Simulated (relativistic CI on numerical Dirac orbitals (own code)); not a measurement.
**Line list: Forbidden lines, No23+**

Method of calculation: Dirac-Coulomb-Breit CI, orbitals from a KLI potential per configuration, model QED (radiative potential, 1s self-energy scaled to tabulated hydrogen-like ionisation energies), unscaled Slater integrals (own radial code, finite nucleus).

Configurations in the expansion (outside the closed core [Kr] 4d10 4f14 5s2): 5p6 5d10 6s, 5p6 5d10 5f, 5p6 5d10 6p, 5p6 5d10 6d, 5p6 5d9 6s 5f, 5p6 5d10 6f, 5p6 5d9 6s2, 5p6 5d10 5g, 5p6 5d10 6g, 5p6 5d9 6s 5g, 5p6 5d10 7s, 5p5 5d10 6s 5f, 5p6 5d9 6s 6p, 5p6 5d10 7p, 5p6 5d10 7d, 5p6 5d9 6s 6d, 5p5 5d10 6s 5g, 5p6 5d10 8s. Double excitations out of closed p, d and f shells are left out; levels of such configurations are missing from the list, as are those of other unlisted configurations, and high levels can miss mixing partners.

```tsv
λ vac (Å)	Lower	Upper	Type	A (s⁻¹)	E lower (cm⁻¹)	E upper (cm⁻¹)
71.894	5p6 5d10 5f 2F°_5/2 [2]	5p6 5d9 6s 5f 2F°_7/2 [45]	E2	2.57e+06	63458	1454389
72.650	5p6 5d10 6s 2S_1/2 [1]	5p6 5d9 6s2 2D_3/2 [34]	E2	2.11e+07	0	1376460
72.722	5p6 5d10 5f 2F°_5/2 [2]	5p6 5d9 6s 5f 4G°_7/2 [42]	E2	1.28e+07	63458	1438552
72.966	5p6 5d10 5f 2F°_7/2 [3]	5p6 5d9 6s 5f 2G°_7/2 [48]	E2	1.07e+07	95945	1466442
73.012	5p6 5d10 5f 2F°_5/2 [2]	5p6 5d9 6s 5f 4G°_5/2 [41]	E2	9.43e+06	63458	1433095
73.132	5p6 5d10 5f 2F°_7/2 [3]	5p6 5d9 6s 5f 2F°_5/2 [47]	E2	1.00e+07	95945	1463340
73.342	5p6 5d10 5f 2F°_7/2 [3]	5p6 5d9 6s 5f 2G°_9/2 [46]	E2	1.84e+07	95945	1459413
73.614	5p6 5d10 5f 2F°_7/2 [3]	5p6 5d9 6s 5f 2F°_7/2 [45]	E2	7.89e+06	95945	1454389
74.381	5p6 5d10 5f 2F°_5/2 [2]	5p6 5d9 6s 5f 2D°_5/2 [38]	E2	7.65e+06	63458	1407887
74.425	5p6 5d10 5f 2F°_7/2 [3]	5p6 5d9 6s 5f 2H°_11/2 [43]	E2	1.59e+07	95945	1439579
74.431	5p6 5d10 5f 2F°_5/2 [2]	5p6 5d9 6s 5f 2D°_3/2 [37]	E2	8.17e+06	63458	1406987
74.664	5p6 5d10 5f 2F°_5/2 [2]	5p6 5d9 6s 5f 2H°_9/2 [36]	E2	1.50e+07	63458	1402785
74.786	5p6 5d10 5f 2F°_7/2 [3]	5p6 5d9 6s 5f 4G°_5/2 [41]	E2	2.32e+06	95945	1433095
75.199	5p6 5d10 5f 2F°_5/2 [2]	5p6 5d9 6s 5f 4H°_7/2 [35]	E2	3.51e+06	63458	1393271
76.223	5p6 5d10 5f 2F°_7/2 [3]	5p6 5d9 6s 5f 2D°_5/2 [38]	E2	3.44e+06	95945	1407887
81.835	5p6 5d10 5f 2F°_7/2 [3]	5p6 5d9 6s 5f 2F°_5/2 [29]	E2	9.43e+06	95945	1317909
81.984	5p6 5d10 5f 2F°_7/2 [3]	5p6 5d9 6s 5f 2G°_9/2 [28]	E2	1.09e+07	95945	1315691
82.170	5p6 5d10 5f 2F°_5/2 [2]	5p6 5d9 6s 5f 2D°_5/2 [21]	E2	5.86e+06	63458	1280446
82.675	5p6 5d10 5f 2F°_5/2 [2]	5p6 5d9 6s 5f 2G°_7/2 [20]	E2	1.25e+07	63458	1273012
82.729	5p6 5d10 5f 2F°_7/2 [3]	5p6 5d9 6s 5f 2F°_7/2 [26]	E2	1.25e+07	95945	1304718
82.984	5p6 5d10 5f 2F°_7/2 [3]	5p6 5d9 6s 5f 4G°_11/2 [25]	E2	2.33e+06	95945	1301000
82.991	5p6 5d10 5f 2F°_5/2 [2]	5p6 5d9 6s 5f 4G°_9/2 [19]	E2	3.98e+06	63458	1268405
83.016	5p6 5d10 5f 2F°_5/2 [2]	5p6 5d9 6s 5f 4F°_5/2 [18]	E2	7.50e+06	63458	1268039
83.529	5p6 5d10 5f 2F°_7/2 [3]	5p6 5d9 6s 5f 4F°_9/2 [24]	E2	2.69e+06	95945	1293141
83.902	5p6 5d10 5f 2F°_5/2 [2]	5p6 5d9 6s 5f 2D°_3/2 [15]	E2	1.08e+07	63458	1255324
84.338	5p6 5d10 5f 2F°_5/2 [2]	5p6 5d9 6s 5f 2H°_9/2 [14]	E2	9.30e+06	63458	1249164
84.375	5p6 5d10 5f 2F°_7/2 [3]	5p6 5d9 6s 5f 2H°_11/2 [23]	E2	1.09e+07	95945	1281125
84.422	5p6 5d10 5f 2F°_7/2 [3]	5p6 5d9 6s 5f 2D°_3/2 [22]	E2	6.91e+06	95945	1280469
84.424	5p6 5d10 5f 2F°_7/2 [3]	5p6 5d9 6s 5f 2D°_5/2 [21]	E2	2.37e+06	95945	1280446
85.405	5p6 5d10 5f 2F°_5/2 [2]	5p6 5d9 6s 5f 2P°_1/2 [11]	E2	1.36e+07	63458	1234346
```

Terms are leading LS components. Brackets give the number of a level in order of energy, since labels repeat. The list gives strong lines, with weight on those to low levels, among the lowest 197 of 205 levels, so that lines to higher ones, which can be the strongest, are missing. Levels whose partners in the same complex of configurations lie outside the list can be far off, and so can their lines. Rates are taken at the computed energies, electric ones in the length gauge.

At this charge transitions that keep the count of f electrons are usually good to a few per cent. Levels that differ in their count of f electrons can be misplaced by several ten thousand cm⁻¹, since the correlation energy of f electrons is missing or only estimated; rates across such gaps can be off by orders of magnitude.

LS names give the leading component of a level, which can be under half, so a name can repeat, a term be missing and a line seem to break the LS rules.

The calculation behind this took 2.6 s of wall time on one thread of Intel Xeon Platinum 8488C (Sapphire Rapids). The host was shared, so the time is rough.
